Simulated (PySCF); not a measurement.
## Spinor energies of Ra⁸⁴⁺ (radium, charge +84)

Start: [He] 2s2. Calculated with PySCF 2.14 in an uncontracted even-tempered set (16 s from 82 bohr⁻², ratio 2.4; 13 p from 110 bohr⁻², ratio 2.4; 5 d from 330 bohr⁻², ratio 2.6; 4 f from 500 bohr⁻², ratio 2.6): generalised Hartree-Fock with the X2C-1e Hamiltonian and a Gaussian nucleus; one run each with spin-orbit coupling (SO) switched off, then screened by Boettger's factors.

```json
{"spinor shell": "1s1/2", "electrons": "2", "ε, spin-free (eV)": "-116029.7", "ε, screened SO (eV)": "-116029.7", "weight of nominal j (screened SO)": "1.000", "rms radius, screened SO (bohr)": "0.0162"}
{"spinor shell": "2s1/2", "electrons": "2", "ε, spin-free (eV)": "-29100.4", "ε, screened SO (eV)": "-29100.4", "weight of nominal j (screened SO)": "1.000", "rms radius, screened SO (bohr)": "0.0635"}
```

```csv
quantity,spin-free,screened SO
E (hartree),-10840.78374,-10840.78374
M_J,0,0
⟨J²⟩,0.000,0.000
⟨L²⟩,0.000,0.000
⟨S²⟩,0.000,0.000
```

Breit and QED terms are absent; they matter most for the inner s and p1/2 levels.

Densities and radii are taken from the X2C orbitals without a picture-change correction, which distorts them close to the nucleus.

Without spin-orbit coupling the j labels of p, d and f shells carry no meaning; the spin-free column gives the mean over the occupied spinors of each nl shell.
